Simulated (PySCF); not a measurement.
## U⁸⁶⁺: ionisation energy

U⁸⁶⁺ [He] 2s2 2p2 (3P) → U⁸⁷⁺ [He] 2s2 2p1 (2P), as a difference of total energies. Computed with PySCF 2.14 in an even-tempered Gaussian basis (17 s from 75 bohr⁻², ratio 2.2; 10 p from 97 bohr⁻², ratio 2.2; 5 d from 360 bohr⁻², ratio 2.4; 5 f from 530 bohr⁻², ratio 2.4; 4 g from 800 bohr⁻², ratio 2.4), with the non-relativistic Hamiltonian (point nucleus). Correlated levels: nothing frozen; virtual orbitals above 40 to 60 times the deepest correlated orbital energy dropped. The calculations carry no spin-orbit coupling.

```json
{"method": "UHF", "ionisation energy (eV)": "26504.7"}
{"method": "LDA", "ionisation energy (eV)": "26493.7"}
{"method": "PBE", "ionisation energy (eV)": "26500.7"}
{"method": "PBE0", "ionisation energy (eV)": "26501.9"}
{"method": "r2SCAN", "ionisation energy (eV)": "26508.0"}
{"method": "TPSSh", "ionisation energy (eV)": "26500.7"}
{"method": "r2SCANh", "ionisation energy (eV)": "26507.7"}
{"method": "MP2 (all electrons)", "ionisation energy (eV)": "26501.0"}
{"method": "SCS-MP2 (all electrons)", "ionisation energy (eV)": "26499.9"}
```

Q: How much does correlation contribute at MP2 (all electrons)?

A: 26501.0 − (26504.7) = -3.7 eV, measured against UHF.

Spin-orbit coupling is strong in these open shells (close to jj coupling). The scalar numbers leave it out and a first-order estimate fails, so it can dominate the gap to the real levels.

The gap to the reference is mostly relativistic.

For comparison: 31060 ± 240 eV (theoretical estimate listed by NIST; NIST Atomic Spectra Database, ionization energies).
